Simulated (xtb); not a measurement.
xtb input (GFN2-xTB):

```bash
xtb mol.xyz --gfn 2 --ohess tight --chrg 0 --uhf 0
```
mol.xyz:
```
2

Y     -0.00904639     0.03676348    -0.98879417
H     -0.02673565    -0.02026448     0.94600930
```

Output:

```
           -------------------------------------------------
          |                Calculation Setup                |
           -------------------------------------------------

           -------------------------------------------------
          |                 G F N 2 - x T B                 |
           -------------------------------------------------

        Reference                      10.1021/acs.jctc.8b01176
      * Hamiltonian:
        H0-scaling (s, p, d)           1.850000    2.230000    2.230000
        zeta-weighting                 0.500000
      * Dispersion:
        s8                             2.700000
        a1                             0.520000
        a2                             5.000000
        s9                             5.000000
      * Repulsion:
        kExp                           1.500000    1.000000
        rExp                           1.000000
      * Coulomb:
        alpha                          2.000000
        third order                    shell-resolved
        anisotropic                    true
        a3                             3.000000
        a5                             4.000000
        cn-shift                       1.200000
        cn-exp                         4.000000
        max-rad                        5.000000

          ...................................................
          :                      SETUP                      :
          :.................................................:
          :  # basis functions                  11          :
          :  # atomic orbitals                  10          :
          :  # shells                            4          :
          :  # electrons                         4          :
          :  max. iterations                   250          :
          :  Hamiltonian                  GFN2-xTB          :
          :  restarted?                      false          :
          :  GBSA solvation                  false          :
          :  PC potential                    false          :
          :  electronic temp.          300.0000000     K    :
          :  accuracy                    1.0000000          :
          :  -> integral cutoff          0.2500000E+02      :
          :  -> integral neglect         0.1000000E-07      :
          :  -> SCF convergence          0.1000000E-05 Eh   :
          :  -> wf. convergence          0.1000000E-03 e    :
          :  Broyden damping             0.4000000          :
          :  net charge                          0          :
          :  unpaired electrons                  0          :
          ...................................................

 iter      E             dE          RMSdq      gap      omega  full diag
   1     -1.3597203 -0.135972E+01  0.147E+01    0.00       0.0  T
   2     -1.6590265 -0.299306E+00  0.316E+01    1.17       1.0  T
   3     -1.6615646 -0.253811E-02  0.301E+01    1.15       1.0  T
   4     -1.6645529 -0.298837E-02  0.246E+01    1.01       1.0  T
   5     -1.6170610  0.474920E-01  0.210E+01    0.07       1.0  T
   6     -1.6701704 -0.531094E-01  0.164E+00    0.48       1.0  T
[...]
largest (>0.10) Wiberg bond orders for each atom

 ---------------------------------------------------------------------------
     #   Z sym  total        # sym  WBO       # sym  WBO       # sym  WBO
 ---------------------------------------------------------------------------
     1  39 Y    0.490 --     2 H    0.490
     2   1 H    0.490 --     1 Y    0.490
 ---------------------------------------------------------------------------

Topologies differ in total number of bonds
Writing topology from bond orders to xtbtopo.mol

molecular dipole:
                 x           y           z       tot (Debye)
 q only:        0.023       0.076      -2.563
   full:        0.022       0.071      -2.424       6.164
molecular quadrupole (traceless):
                xx          xy          yy          xz          yz          zz
 q only:       -0.106      -0.003      -0.100       0.129      -0.065       0.207
  q+dip:        0.025      -0.003       0.030       0.125      -0.050      -0.055
   full:        2.188      -0.005       2.188       0.184       0.141      -4.377

           -------------------------------------------------
          |                Geometry Summary                 |
           -------------------------------------------------

      molecular mass/u    :       89.9137810
   center of mass at/Å    :       -0.0062137       0.0459075      -1.2991005
  moments of inertia/u·Å² :        0.3274566E-17   0.6816654E+01   0.6816654E+01
Molecule has the following symmetry elements: (Cinf) (sigma)
It seems to be the Cinfv point group
rotational constants/cm⁻¹ :        0.5148051E+19   0.2473007E+01   0.2473007E+01

           -------------------------------------------------
          |               Frequency Printout                |
           -------------------------------------------------
 vibrational frequencies (cm⁻¹)
eigval :        0.00     0.00     0.00     0.00     0.00   853.72
 reduced masses (amu)
   1:  1.99   2:  1.99   3: 87.92   4: 87.92   5: 87.92   6:  1.99
 IR intensities (km·mol⁻¹)
   1:235.18   2:235.32   3:  0.00   4:  0.00   5:  0.00   6:610.38
 Raman intensities (Ä⁴*amu⁻¹)
   1:  0.00   2:  0.00   3:  0.00   4:  0.00   5:  0.00   6:  0.00
 output can be read by thermo (or use thermo option).
 writing <g98.out> molden fake output.
 recommended (thermochemical) frequency scaling factor: 1.0
           -------------------------------------------------
          |             Thermodynamic Functions             |
           -------------------------------------------------

cin symmetry found (for desy threshold:  0.10E+00) used in thermo

          ...................................................
          :                      SETUP                      :
          :.................................................:
          :  # frequencies                           1      :
          :  # imaginary freq.                       0      :
          :  linear?                              true      :
          :  only rotor calc.                    false      :
          :  symmetry                              cin      :
          :  rotational number                       1      :
          :  scaling factor                  1.0000000      :
          :  rotor cutoff                   50.0000000 cm⁻¹ :
          :  imag. cutoff                  -20.0000000 cm⁻¹ :
          :.................................................:

    mode    ω/cm⁻¹     T·S(HO)/kcal·mol⁻¹    T·S(FR)/kcal·mol⁻¹   T·S(vib)
   ------------------------------------------------------------------------
   ------------------------------------------------------------------------

   temp. (K)  partition function   enthalpy   heat capacity  entropy
                                   cal/mol     cal/K/mol   cal/K/mol   J/K/mol
 298.15  VIB   1.02                   40.316      0.566      0.168
         ROT   83.8                  592.502      1.987     10.788
         INT   85.2                  632.818      2.554     10.955
         TR   0.825E+27             1481.254      4.968     39.383
         TOT                        2114.0720     7.5217    50.3386   210.6166

       T/K    H(0)-H(T)+PV         H(T)/Eh          T*S/Eh         G(T)/Eh
   ------------------------------------------------------------------------
    298.15    0.336899E-02    0.531390E-02    0.239175E-01   -0.186036E-01
   ------------------------------------------------------------------------

         :::::::::::::::::::::::::::::::::::::::::::::::::::::
         ::                  THERMODYNAMIC                  ::
         :::::::::::::::::::::::::::::::::::::::::::::::::::::
         :: total free energy          -1.715609214805 Eh   ::
         ::.................................................::
         :: total energy               -1.697005632885 Eh   ::
         :: zero point energy           0.001944911741 Eh   ::
         :: G(RRHO) w/o ZPVE           -0.020548493661 Eh   ::
         :: G(RRHO) contrib.           -0.018603581919 Eh   ::
         :::::::::::::::::::::::::::::::::::::::::::::::::::::

optimized geometry written to: xtbopt.xyz

           -------------------------------------------------
          | TOTAL ENERGY               -1.697005632885 Eh   |
          | TOTAL ENTHALPY             -1.691691733008 Eh   |
          | TOTAL FREE ENERGY          -1.715609214805 Eh   |
          | GRADIENT NORM               0.000000321772 Eh/α |
          | HOMO-LUMO GAP               0.142880509715 eV   |
           -------------------------------------------------

------------------------------------------------------------------------
Note: The following floating-point exceptions are signalling: IEEE_DENORMAL
normal termination of xtb
------------------------------------------------------------------------
 total:
 SCF:
 ANC optimizer:
 analytical hessian:
```
